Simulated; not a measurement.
Reaction (redistribution): `C[SiH2][AsH2]` + `F[CH2][SnH2][F]` → `[F][SnH2][AsH2]` + `C[SiH2]CF`

Computed with an electronic-structure code on PBE0-D4/def2-TZVP structures; ΔE is electronic, products minus reactants. CBS: MP2 limit from def2 TZ/QZ plus the TZ coupled-cluster correction, frozen cores. Functionals use def2-TZVPP. B3LYP here is the variant with VWN-RPA as its local correlation; programs differ in this. HSE06 is defined as in plane-wave codes. def2 core potentials past Kr. For As, Sn outer-core shells are correlated without core-valence functions, which leaves a few kJ/mol of doubt a bond. Scalar relativity is left out up to krypton. One conformer a species, not always the lowest.

```csv
level,ΔE (kJ/mol)
HSE06-D4,-43.2
ωB97M-V,-45.9
revPBE,-41.5
B3LYP,-48.2
CAM-B3LYP,-47.5
HF/def2-SVP,-51.1
MP2/def2-QZVPP,-43.0
HF/CBS(def2),-50.2
```

Q: What does CCSD(T)/CBS give? (An estimate is asked.)

A: the program gave: -43.7 kJ/mol. The listed levels differ from it by 0.5, -2.2, 2.2, -4.5, -3.8, -7.4, 0.7, -6.5 kJ/mol.

Largest T1 diagnostic among the species: 0.013.

In def2-TZVPP, CCSD(T) changes the Hartree–Fock value by +10.6 kJ/mol (the triples alone add +1.1 kJ/mol) and MP2 changes it by +9.5 kJ/mol. Leaving LDA and LC-ωPBE aside and taking each functional with its dispersion term where it has one, the values, not all of them listed here, spread over 8.9 kJ/mol, from BHLYP-D4 to revPBE-D4.

CCSD(T)/CBS has its own doubt, a few kJ/mol and more with outer-core shells, so smaller differences from it don't rank the levels.

Wall-clock times of runs on species here (7 to 11 atoms): revPBE-D4/def2-TZVPP single point (4 runs), 0.85 to 4.2 s each; BHLYP-D4/def2-TZVPP single point (4 runs), 1.3 to 6.5 s each; wB97M-V/def2-TZVPP single point (4 runs), 4.7 to 24 s each; PBE0-D4/def2-TZVP vibrational analysis (4 runs), 53 s to 3.1 min each. They ran on 2 threads of various AMD EPYC, Arm Neoverse and Intel Xeon processors. The hosts were shared, and the program was a development build.
